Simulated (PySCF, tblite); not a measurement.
Isomers of C4H12SSi2, one GFN2-xTB conformer each. Single-point energies are computed at PBE0/pcSseg-1 (PySCF, gas phase, no added dispersion term), electronic only.

Task: Rank them by PBE0/pcSseg-1 energy, lowest first (kcal/mol).
A. `[SiH3:1][C:2]1([SiH3:3])[CH2:4][CH2:5][S:6][CH2:7]1` with Si1–C2–C4–C5 68°, C2–C4–C5–S6 33°, C4–C5–S6–C7 -7°, C5–S6–C7–C2 -22°
B. `[CH3:1][CH2:2]/[CH:3]=[CH:4]\[SiH2:5][S:6][SiH3:7]` with C1–C2–C3–C4 -109°, C3–C4–Si5–S6 177°, C4–Si5–S6–Si7 66°

Result: B (0.0), A (23.1).

As drawn, the lower has a C=C bond outside aromatic rings, which the higher lacks. GFN2-xTB itself gives, in the same order: 0.0, 16.6. Both levels put the same isomer lowest.

Task: Which frontier levels, dipoles and rotational constants go with these structures?

Result: 
| SMILES | HOMO (eV, PBE0/pcSseg-1) | LUMO (eV) | dipole (D) | A, B, C (MHz) |
| --- | --- | --- | --- | --- |
| CC/C=C\[SiH2]S[SiH3] | -7.17 | -0.59 | 2.68 | 3662, 554.5, 513.9 |
| [SiH3]C1([SiH3])CCSC1 | -6.30 | 0.19 | 1.57 | 2096, 1116, 969.9 |

Task: What happens when harmonic zero-point energies from GFN2-xTB frequencies are added?

Result: 
```tsv
SMILES	ZPE (kcal/mol)	electronic (kcal/mol)	with ZPE (kcal/mol)
CC/C=C\[SiH2]S[SiH3]	88.2	0.0	0.0
[SiH3]C1([SiH3])CCSC1	87.4	23.1	22.3
```

The zero-point energies span 0.8 kcal/mol. The order is unchanged.

Wall times with 19 atoms in the input: PBE0/pcSseg-1 NMR shielding in PySCF (2 runs), 37 to 71 s each. They ran on one thread of Arm Neoverse N1 or Arm Neoverse V1. The times give a sense of scale. The hosts were shared, so the times are rough.
